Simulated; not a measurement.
Reactions of C₃H₇GaO, SMILES `C=[C]([GaH2])OC`.

Isolated molecules relaxed with PBE0-D4/def2-TZVP; ΔE leaves out vibrations. CCSD(T)/CBS adds triple-zeta CCSD(T) − MP2 to the extrapolated MP2 energy (def2 sets, frozen cores). This one scheme is used for every species. DFT in def2-TZVPP. Triplets are unrestricted, without spin–orbit coupling. For As, Ga, Ge outer-core shells are correlated without core-valence functions, which leaves a few kJ/mol of doubt a bond. Scalar relativity is left out up to krypton. One conformer a species, not always the lowest. Close contacts that the SMILES don't draw, and that count in the energies: Ga···O 2.39 Å in `C=C(O)[CH2][GaH2]`.

| reaction | revPBE-D4 (eV) | ωB97M-V (eV) | PBE-D4 (eV) | CCSD(T)/CBS(def2) (eV) |
| --- | --- | --- | --- | --- |
| `C=[C]([GaH2])OC` + `C=N` → `C=C(C=N)OC` + `[GaH3]` | 0.07 | 0.08 | 0.09 | 0.15 |
| `C=[C]([GaH2])OC` + `CB(C)N` → `C[B](C)[GaH2]` + `C=C(N)OC` | 1.72 | 1.84 | 1.73 | 1.89 |
| `C=[C]([GaH2])OC` + `[AsH3]` → `[GaH2][AsH2]` + `C=COC` | -0.70 | -0.71 | -0.74 | -0.70 |
| `C=[C]([GaH2])OC` → `[CH2]` (triplet) + `C=[C](O)[GaH2]` | 4.08 | 4.17 | 4.20 | 4.12 |
| `C=[C]([GaH2])OC` → `C=C(O)[CH2][GaH2]` | -0.63 | -0.70 | -0.65 | -0.69 |
| `C=[C]([GaH2])OC` + `CCS` → `CC[S][GaH2]` + `C=COC` | -1.11 | -1.10 | -1.13 | -1.11 |
| `C=[C]([GaH2])OC` + H₂ → `C=COC` + `[GaH3]` | -0.16 | -0.28 | -0.20 | -0.18 |
| `C=[C]([GaH2])OC` + `[NH2][Ga]([F])[F]` → `[F][Ga]([F])[NH][GaH2]` + `C=COC` | -0.66 | -0.71 | -0.68 | -0.74 |
| `C=[C]([GaH2])OC` + `C[O][Ge]([OH])([O]C)[O]C` → `C[O][Ge]([O]C)([O]C)[O]C` + `C=[C](O)[GaH2]` | 0.20 | 0.20 | 0.19 | 0.19 |

Largest T1 diagnostic: 0.014, for `[F][Ga]([F])[NH][GaH2]`.

Wall times of runs on species here (2 to 21 atoms): revPBE-D4/def2-TZVPP single point (20 runs), 0.1 to 6.5 s each on 2 to 5 threads, plus one NVIDIA H100 GPU for 2 of the runs; PBE0-D4/def2-TZVP vibrational analysis (18 runs), 0.15 s to 3.8 min each on 2 to 4 threads. They ran on various AMD EPYC, Arm Neoverse and Intel Xeon processors (where recorded). Some hosts and some GPUs were shared, and the program was a development build.
